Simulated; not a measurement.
Consider the formal exchange of groups at a Ga–N bond: `[CH3][Ga]([NH2])[Cl]` + `CCc1ccccc1` → `[CH3][Ga]([Cl])[c]1ccccc1` + `CCN`.

Calculated with an electronic-structure code (gas phase, PBE0-D4/def2-TZVP geometries, no zero-point term in ΔE). CCSD(T)/CBS is the MP2 limit (def2-TZVPP, def2-QZVPP) plus CCSD(T) − MP2 in def2-TZVPP, frozen cores. Functionals use def2-TZVPP. HSE06 is defined as in plane-wave codes. For Ga outer-core shells are correlated without core-valence functions, which leaves a few kJ/mol of doubt a bond. Scalar relativity is left out up to krypton. Each species was taken in one conformer, which may not be the lowest.

```csv
level,ΔE (kJ/mol)
HSE06-D4,83.9
r2SCAN0,90.5
```

Q: What does CCSD(T)/CBS give? (An estimate is asked.)

A: The calculation gave: +88.2 kJ/mol. The listed levels differ from it by -4.3, 2.3 kJ/mol.

Largest T1 diagnostic among the species: 0.012.

From BLYP to BHLYP (50 % exact exchange), in def2-TZVPP and without D4, ΔE moves by +6.1 kJ/mol. Leaving LDA and LC-ωPBE aside and taking each functional with its dispersion term where it has one, the values, not all of them listed here, spread over 10.4 kJ/mol, from revPBE-D4 to r2SCAN0-D4. LDA lies +7.0 kJ/mol from PBE without D4.

CCSD(T)/CBS has its own doubt, a few kJ/mol and more with outer-core shells, so smaller differences from it don't rank the levels.

Wall times of runs on species here (9 to 18 atoms): revPBE-D4/def2-TZVPP single point (4 runs), 0.9 to 8.6 s each on 2 to 4 threads, plus one NVIDIA H100 GPU for 2 of the runs; PBE0-D4/def2-TZVP vibrational analysis (2 runs), 47 to 87 s each on 2 to 4 threads. They ran on AMD EPYC 7R13 or Arm Neoverse V2 (where recorded). Some hosts and some GPUs were shared with other jobs. The program was a development build.
